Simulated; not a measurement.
Computed with an electronic-structure code.

CH8OSi3 (`[SiH3][SiH]1OC[SiH2]1`) at its PBE0-D4/def2-TZVP geometry, where that method's forces vanish. Total charge 0; spin multiplicity 1.

```tsv
atom	x (Å)	y (Å)	z (Å)
Si1	-0.561	-2.389	0.220
Si2	0.728	-0.435	0.303
O3	0.102	0.722	1.348
C4	-0.172	1.897	0.555
Si5	0.358	1.302	-1.200
H6	0.020	-3.298	-0.807
H7	-1.960	-2.064	-0.166
H8	-0.576	-3.096	1.529
H9	2.137	-0.792	0.648
H10	0.414	2.739	0.934
H11	-1.232	2.157	0.639
H12	1.489	2.050	-1.812
H13	-0.748	1.206	-2.190
```

Question: For each bond, give half the difference of the two atoms' forces along it (eV/Å; positive pushes the atoms apart) under PBE-D4, r2SCAN-D4, B3LYP-D4, ωB97M-V in def2-TZVPP. (Estimate.)

Answer: The calculation gave: 
```
   bond  length (Å)  PBE-D4  r2SCAN-D4  B3LYP-D4  ωB97M-V
Si1–Si2       2.342   -0.15      -0.01      0.03     0.03
 Si1–H6       1.490    0.09      -0.02     -0.06    -0.10
 Si1–H7       1.488    0.09      -0.01     -0.06    -0.09
 Si1–H8       1.488    0.09      -0.01     -0.07    -0.11
 Si2–O3       1.680    0.41       0.05      0.08     0.05
Si2–Si5       2.326    0.06       0.06      0.18     0.09
 Si2–H9       1.493    0.04      -0.02     -0.15    -0.15
  O3–C4       1.444    0.31       0.36      0.33     0.26
 C4–Si5       1.928    0.02       0.01      0.15     0.03
 C4–H10       1.094    0.09      -0.06     -0.14    -0.12
 C4–H11       1.094    0.08      -0.07     -0.15    -0.12
Si5–H12       1.488    0.06      -0.04     -0.11    -0.11
Si5–H13       1.488    0.06      -0.03     -0.11    -0.11
```

B3LYP here is the variant with VWN-RPA as its local correlation; programs differ in this.

Wall times of runs on this molecule (13 atoms): PBE-D4/def2-TZVPP single point, 3.7 s; PBE0-D4/def2-TZVPP single point, 4.8 s; r2SCAN-D4/def2-TZVPP single point, 7 s; B3LYP-D4/def2-TZVPP single point, 8 s; PBE0-D4/def2-TZVP relaxation, 49 s; PBE0-D4/def2-TZVP vibrational analysis, 2.5 min. They ran on 4 threads of Arm Neoverse V1 (where recorded). Some hosts were shared, and the program was a development build.
